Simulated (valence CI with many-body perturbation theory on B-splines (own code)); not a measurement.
Ra⁷⁴⁺: E2, M1 decay

Computed by valence CI with perturbative core correlation (CI+MBPT): four valence electrons over a frozen Dirac-Fock core [Ne], radial functions for each j: 11 s, 11 p, 9 d, 7 f, 5 g, 2 h, 1 i, with the one-electron correlation potential Σ1 (screened to all orders), the two-electron term Σ2, the three-electron term Σ3, Breit, model QED; selected single and double excitations, second order for the rest (own B-spline code, finite nucleus).

No measured spectrum was set against this ion. As an estimate, large intervals hold to a few tenths of a per cent, small ones and those within an open d or f shell to about a per cent.

Lines 1 to 13 of 13 in falling wavelength, among levels below 20075 × 10³ cm⁻¹, chosen from the decays that carry over 1 % of a level's rate. Wavelengths and rates use the calculated energies. Electric multipoles are in the length gauge, E1 and E2 with the static RPA response of the core. S is in atomic units (e²a₀⁴ for E2 and M2, e²a₀⁶ for E3), for M1 in squared Bohr magnetons. Weak lines are less certain than strong ones. Lines between different terms over intervals too small for the method are left out, as are lines whose strength nearly cancels.

Levels are named by their leading jj configuration (3d3/2^4 stands for four electrons in 3d with j = 3/2), which in mixed levels can hold well under half, so a name can repeat and another be missing. Letters in brackets count levels of one name in rising energy.

| λ vac (nm) | Upper | Lower | Type | A (s⁻¹) | S (a.u.) |
| --- | --- | --- | --- | --- | --- |
| 1.604 | (3s 3p1/2 3p3/2 3d5/2) J=4 [a] | (3s 3p1/2^2 3d5/2) J=3 | M1 | 2.64e+09 | 3.64e+00 |
| 1.564 | (3s 3p1/2 3p3/2 3d3/2) J=0 [a] | (3s 3p1/2^2 3d3/2) J=1 | M1 | 2.63e+09 | 3.73e-01 |
| 1.529 | (3s^2 3p3/2 3d5/2) J=4 | (3s^2 3p1/2 3d5/2) J=3 | M1 | 2.57e+09 | 3.07e+00 |
| 1.524 | (3s^2 3p3/2 3d5/2) J=4 | (3s^2 3p1/2 3d5/2) J=2 | E2 | 9.09e+07 | 6.02e-04 |
| 1.509 | (3s^2 3p1/2 3p3/2) J=1 | (3s^2 3p1/2^2) J=0 | M1 | 3.35e+09 | 1.28e+00 |
| 1.492 | (3s^2 3p3/2^2) J=2 | (3s^2 3p1/2 3p3/2) J=2 | M1 | 2.58e+09 | 1.59e+00 |
| 1.492 | (3s^2 3p3/2^2) J=2 | (3s^2 3p1/2 3p3/2) J=2 | E2 | 2.32e+08 | 7.64e-04 |
| 1.489 | (3s^2 3p1/2 3p3/2) J=2 | (3s^2 3p1/2^2) J=0 | E2 | 1.31e+08 | 4.28e-04 |
| 1.472 | (3s^2 3p3/2^2) J=2 | (3s^2 3p1/2 3p3/2) J=1 | M1 | 2.60e+09 | 1.54e+00 |
| 1.448 | (3s^2 3p3/2^2) J=0 | (3s^2 3p1/2 3p3/2) J=2 | E2 | 3.75e+08 | 2.13e-04 |
| 1.430 | (3s^2 3p3/2^2) J=0 | (3s^2 3p1/2 3p3/2) J=1 | M1 | 5.56e+09 | 6.02e-01 |
| 0.9392 | (3s 3p1/2 3p3/2 3d3/2) J=4 | (3s^2 3p1/2 3p3/2) J=2 | E2 | 7.68e+08 | 4.51e-04 |
| 0.9271 | (3s 3p1/2^2 3d3/2) J=2 | (3s^2 3p1/2^2) J=0 | E2 | 1.02e+09 | 3.12e-04 |

The calculation behind this took 3 min of wall time on one thread of Arm Neoverse V2. The host was shared with other jobs.
